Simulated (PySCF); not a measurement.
Isomers of C5H6F2O, one GFN2-xTB conformer each. Single-point energies are computed at PBE0/pcSseg-1 (PySCF, gas phase, no added dispersion term), electronic only.

Question: Rank them by PBE0/pcSseg-1 energy, lowest first (kJ/mol).
A. `[CH2:1]=[CH:2]/[CH:3]=[CH:4]\[O:5][CH:6]([F:7])[F:8]` with C1–C2–C3–C4 180°, C3–C4–O5–C6 168°, C4–O5–C6–F7 154°
B. `[F:1][CH:2]([F:3])[O:4][C@:5]12[CH2:6][C@H:7]1[CH2:8]2` with F1–C2–O4–C5 161°, C2–O4–C5–C6 -93°
C. `[F:1][CH:2]([F:3])[C@H:4]1[CH:5]=[CH:6][CH2:7][O:8]1` with F1–C2–C4–C5 -41°
D. `[F:1][CH2:2][C:3]1=[CH:4][CH2:5][O:6][C@H:7]1[F:8]` with F1–C2–C3–C4 6°, C3–C4–C5–O6 7°, C4–C5–O6–C7 -14°, C5–O6–C7–F8 -102°, C2–C3–C7–O6 173°
E. `[CH2:1]=[C:2]=[CH:3][CH2:4][O:5][CH:6]([F:7])[F:8]` with C2–C3–C4–O5 111°, C3–C4–O5–C6 -70°, C4–O5–C6–F7 162°
F. `[F:1][CH:2]([F:3])/[CH:4]=[CH:5]/[C@@H:6]1[CH2:7][O:8]1` with F1–C2–C4–C5 3°, C4–C5–C6–C7 61°
G. `[CH2:1]=[C:2]1[CH2:3][C@@H:4]1[O:5][CH:6]([F:7])[F:8]` with C3–C4–O5–C6 -142°, C4–O5–C6–F7 84°

Answer: D (0.0), C (4.2), A (33.9), F (89.3), E (95.9), G (113.3), B (136.6).

As drawn, the lowest has a C=C bond outside aromatic rings, which the highest lacks; the highest has a three-membered ring and two fluorines on one carbon, which the lowest lacks. Neighbours about 10 kJ/mol apart or less (FCC1=CCO[C@H]1F and FC(F)[C@H]1C=CCO1; FC(F)/C=C/[C@@H]1CO1 and C=C=CCOC(F)F) can change places with a better method, another conformer or zero-point energy. GFN2-xTB itself gives, in the same order: 0.0, 19.5, 87.1, 98.4, 135.0, 117.5, 144.0. Both levels put the same isomer lowest; measured from each level's own lowest isomer, the values differ by up to 53.2 kJ/mol (C=C/C=C\OC(F)F: 87.1 against 33.9).

Which frontier levels, dipoles and rotational constants go with these structures?

```csv
SMILES,"HOMO (eV, PBE0/pcSseg-1)",LUMO (eV),dipole (D),"A, B, C (MHz)"
FCC1=CCO[C@H]1F,-7.87,-0.32,1.43,"3510, 1550, 1170"
FC(F)[C@H]1C=CCO1,-7.27,-0.04,1.81,"4096, 1518, 1481"
C=C/C=C\OC(F)F,-6.75,-0.94,2.63,"5552, 843.3, 815.4"
FC(F)/C=C/[C@@H]1CO1,-7.78,-0.62,1.79,"5238, 950.7, 876.7"
C=C=CCOC(F)F,-8.19,-0.32,3.53,"3548, 1090, 1003"
C=C1C[C@@H]1OC(F)F,-8.05,-0.50,3.08,"4035, 1389, 1106"
FC(F)O[C@]12C[C@H]1C2,-7.57,1.52,2.63,"4806, 1272, 1120"
```

As an exercise, what shares would exp(−E/RT) give at 500 K from these electronic energies alone (no entropy, no degeneracies)?

RT = 4.157 kJ/mol: FCC1=CCO[C@H]1F 73.3 %, FC(F)[C@H]1C=CCO1 26.7 %, C=C/C=C\OC(F)F under 0.1 %, FC(F)/C=C/[C@@H]1CO1 under 0.1 %, C=C=CCOC(F)F under 0.1 %, C=C1C[C@@H]1OC(F)F under 0.1 %, FC(F)O[C@]12C[C@H]1C2 under 0.1 %.

Run times: 7 timed runs behind this (PBE0/pcSseg-1 NMR shielding; inputs of 14 atoms) took 17 to 21 s of wall time each (median 20 s), on one thread (processor not recorded).
